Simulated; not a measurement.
`C[Si](O)(F)S` + HCl → `C[Si](F)(S)Cl` + H₂O at 400 K and 1 bar (ligand exchange at the Si–O bond).

Computed with an electronic-structure code on PBE0-D4/def2-TZVP structures; ΔE is electronic, products minus reactants. CCSD(T)/CBS adds triple-zeta CCSD(T) − MP2 to the extrapolated MP2 energy (def2 sets, frozen cores). This one scheme is used for every species. Each species was taken in one conformer, which may not be the lowest.

```csv
species,CCSD(T)/CBS energy (Eh),H − E (kJ/mol),S (J/(mol·K))
`C[Si](O)(F)S`,-903.05804,204.4,399.8
HCl,-460.38127,29.6,195.4
`C[Si](F)(S)Cl`,-1287.05862,170.5,395.7
H₂O,-76.37941,69.8,198.6
```

H − E and S are ideal-gas, rigid-rotor, harmonic terms from PBE0-D4/def2-TZVP, for one conformer and one mirror image of each species. 1 Eh = 2625.50 kJ/mol, R = 8.31446 J/(mol·K).

By hand: ΔE, ΔH, ΔS and ΔG.

ΔE = (-1287.05862) + (-76.37941) − (-903.05804) − (-460.38127) = 0.00128 Eh = 3.4 kJ/mol. Δ(H − E) = 170.5 + 69.8 − 204.4 − 29.6 = 6.3, so ΔH = 9.7 kJ/mol. ΔS = 395.7 + 198.6 − 399.8 − 195.4 = -0.9 J/(mol·K). ΔG = 9.7 − 400 × (-0.9)/1000 = 10.1 kJ/mol.

By hand: the equilibrium constant, and the temperature at which ΔG would vanish if ΔH and ΔS stayed fixed.

log₁₀ K = −ΔG/(RT ln 10) = -1.3. ΔH and −TΔS have one sign here, so there is no such temperature. One of them is within its doubt of zero, so this could turn.

The number of gas molecules stays the same, so ΔS is small and ΔH decides. A doubt of 5 kJ/mol in ΔE shifts log₁₀ K by 0.7 here. Other conformers and mirror images would add mixing entropy, several J/(mol·K) or more a flexible species. These are equilibria of isolated gas molecules and say nothing of rates. Largest T1 diagnostic: 0.011 (customary marks: 0.02 for closed shells, 0.045 for open ones).

Wall-clock times of runs on species here (2 to 10 atoms): PBE0-D4/def2-TZVP relaxation (4 runs), 0.65 to 35 s each; PBE0-D4/def2-TZVP vibrational analysis (4 runs), 0.8 s to 3.5 min each. They ran on 2 to 4 threads of Arm Neoverse V1 (where recorded). Some hosts were shared, and the program was a development build.
